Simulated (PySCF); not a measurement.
Zero-point energy (kcal/mol) of eight silicon and germanium compounds: PBE-D3(BJ) beside B3LYP-D3(BJ), computed with PySCF for isolated molecules in the bases named; differences from unrounded values. The eight are the first of their class met in an unordered collection, after screening for sound electronic states; none was chosen by its value. Each level has its own optimised geometry.

| molecule | basis | B3LYP-D3(BJ) | PBE-D3(BJ) | difference |
|---|---|---|---|---|
| C2H10FNSi2, SMILES C([SiH3])N[SiH2]CF | def2-SVP | 72.70 | 70.52 | -2.18 |
| C3H5NOSi, SMILES O[Si@@H]1C=CC=N1 | def2-SVP | 48.27 | [?] | [?] |
| C3H10FNSi, SMILES CN(C)C[SiH2]F | def2-SVP | 81.53 | 79.17 | -2.36 |
| C3H6GeO, SMILES O=C1[CH2][GeH2][CH2]1 | def2-SVP | 48.67 | 47.35 | -1.32 |
| C2H8O2Si2, SMILES C=C[Si@H](O)[SiH2]O | def2-SVP | 60.83 | [?] | [?] |
| B(OH)2(OSiH3) (BH5O3Si), SMILES [SiH3]OB(O)O | def2-SVP | 40.25 | 39.04 | -1.21 |
| Si(Br)2(OH)2 (Br2H2O2Si), SMILES O[Si](O)(Br)Br | def2-SVP | 19.29 | 18.81 | -0.48 |
| C3H9NSi2, SMILES CC1=C[SiH2]N[SiH2]1 | def2-SVP | 69.39 | [?] | [?] |

Task: What belongs in the gaps? (An estimate is asked for; the answer gives what the named calculation found.)

Result: 
- C3H9NSi2, SMILES CC1=C[SiH2]N[SiH2]1, PBE-D3(BJ): 67.32
- C3H9NSi2, SMILES CC1=C[SiH2]N[SiH2]1, difference: -2.07
- C3H5NOSi, SMILES O[Si@@H]1C=CC=N1, PBE-D3(BJ): 46.84
- C3H5NOSi, SMILES O[Si@@H]1C=CC=N1, difference: -1.42
- C2H8O2Si2, SMILES C=C[Si@H](O)[SiH2]O, PBE-D3(BJ): 59.05
- C2H8O2Si2, SMILES C=C[Si@H](O)[SiH2]O, difference: -1.78

PBE-D3(BJ) lies below B3LYP-D3(BJ) in 8 and above it in 0 of the eight; the mean signed difference is -1.60 and the largest -2.36 kcal/mol.
